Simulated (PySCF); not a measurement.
# What settings do to a single point of Bi(BH4)3

The sound run of Bi(BH4)3 (singlet) uses PySCF 2.14.0, RKS PBE0, Bi def2-SVP with ECP60, B def2-SVP, H def2-SVP; non-relativistic Hamiltonian with scalar-relativistic core potentials where named; density fitting; no spin-orbit coupling, grid (50, 194), threshold 1e-8 Eh and 55 cycles, at the relaxed geometry:

```xyz
16

Bi    0.0000    0.0000    0.1470
B     2.3876   -0.0122   -0.5696
H     3.1415    0.0616   -1.5217
H     2.6132   -0.8870    0.2505
H     1.3922   -0.3749   -1.3293
H     2.1997    1.1093   -0.0878
B    -1.1832    2.0738   -0.5696
H    -1.6241    2.6898   -1.5217
H    -0.5384    2.7066    0.2505
H    -0.3714    1.3931   -1.3293
H    -2.0605    1.3504   -0.0877
B    -1.2043   -2.0616   -0.5696
H    -1.5174   -2.7514   -1.5217
H    -2.0747   -1.8196    0.2505
H    -1.0208   -1.0182   -1.3293
H    -0.1392   -2.4596   -0.0877
```

There Bi1 has a Mulliken charge of 0.67 e and the dipole about the centre of mass is 1.61 D. Each run below changes one thing and starts from free metal ions and neutral atoms unless it says otherwise; with 55 cycles, smearing, a level shift and second-order steps follow where DIIS fails, and their cycles count. Energy shifts count from the sound run.

**Question.** One further run converged with energy shift (eV) 0.60, largest force component (eV/Å) 1.61, charge on Bi1 (e) 0.71, dipole about the centre of mass (D) 1.87. Which change was it?
A. start from the bare core Hamiltonian, limit 67 cycles
B. grid (40, 110)
C. all coordinates × 1.05

**Answer.** C.

**Question.** And the other changes listed?

**Answer.** 
```csv
change,outcome,cycles,energy shift (eV),largest force component (eV/Å),charge on Bi1 (e),dipole about the centre of mass (D)
"start from the bare core Hamiltonian, limit 67 cycles",converged,13,0.0000,0.01,0.67,1.61
"grid (40, 110)",converged,8,-0.0120,0.02,0.67,1.61
```

Forces carry noise of the integration grid, about 0.01 to 0.03 eV/Å.

Run times: 5 timed runs behind this (inputs of 16 atoms) needed 5.1 s to 2.3 min of wall time each (median 8.2 s), on 2 threads of Arm Neoverse V1. The hosts were shared, so the times are rough.
